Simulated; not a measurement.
`FC(F)(F)[SiH3]` + H₂O → `OC(F)(F)F` + SiH₄ at 700 K and 1 bar (formal hydrolysis of a C–Si bond).

Computed with an electronic-structure code on PBE0-D4/def2-TZVP structures; ΔE is electronic, products minus reactants. CCSD(T)/CBS is the MP2 limit (def2-TZVPP, def2-QZVPP) plus CCSD(T) − MP2 in def2-TZVPP, frozen cores. This one scheme is used for every species. One conformer a species, not always the lowest.

```tsv
species	CCSD(T)/CBS energy (Eh)	H − E (kJ/mol)	S (J/(mol·K))
`FC(F)(F)[SiH3]`	-628.29609	168.9	414.4
H₂O	-76.37941	80.5	218.4
`OC(F)(F)F`	-413.21409	127.1	364.8
SiH₄	-291.46306	115.5	252.9
```

H − E and S are ideal-gas, rigid-rotor, harmonic terms from PBE0-D4/def2-TZVP, for one conformer and one mirror image of each species. 1 Eh = 2625.50 kJ/mol, R = 8.31446 J/(mol·K).

Q: By hand: ΔE, ΔH, ΔS and ΔG.

A: ΔE = (-413.21409) + (-291.46306) − (-628.29609) − (-76.37941) = -0.00165 Eh = -4.3 kJ/mol. Δ(H − E) = 127.1 + 115.5 − 168.9 − 80.5 = -6.8, so ΔH = -11.1 kJ/mol. ΔS = 364.8 + 252.9 − 414.4 − 218.4 = -15.1 J/(mol·K). ΔG = -11.1 − 700 × (-15.1)/1000 = -0.5 kJ/mol.

Q: By hand: the equilibrium constant, and the temperature at which ΔG would vanish if ΔH and ΔS stayed fixed.

A: log₁₀ K = −ΔG/(RT ln 10) = 0.0. ΔG = 0 at ΔH/ΔS = 735 K, though so small a ΔS makes that figure unsure.

TΔS isn't small against ΔH here. The sign of ΔG lies within the doubt. A doubt of 5 kJ/mol in ΔE shifts log₁₀ K by 0.4 here. Other conformers and mirror images would add mixing entropy, several J/(mol·K) or more a flexible species. These are equilibria of isolated gas molecules and say nothing of rates. Largest T1 diagnostic: 0.013 (customary marks: 0.02 for closed shells, 0.045 for open ones).

Wall times of runs on species here (3 to 8 atoms): PBE0-D4/def2-TZVPP single point (4 runs), 0.2 to 1.7 s each on 2 to 4 threads; CCSD(T)/def2-QZVPP single point (2 runs), 1.4 to 12 s each on 2 threads; MP2/def2-QZVPP single point (2 runs), 10 to 11 s each on 2 to 4 threads; PBE0-D4/def2-TZVP vibrational analysis (4 runs), 0.8 to 60 s each on 2 to 4 threads. The processor was Arm Neoverse V2 (where recorded). Some hosts were shared, so the times are rough. The program was a development build.
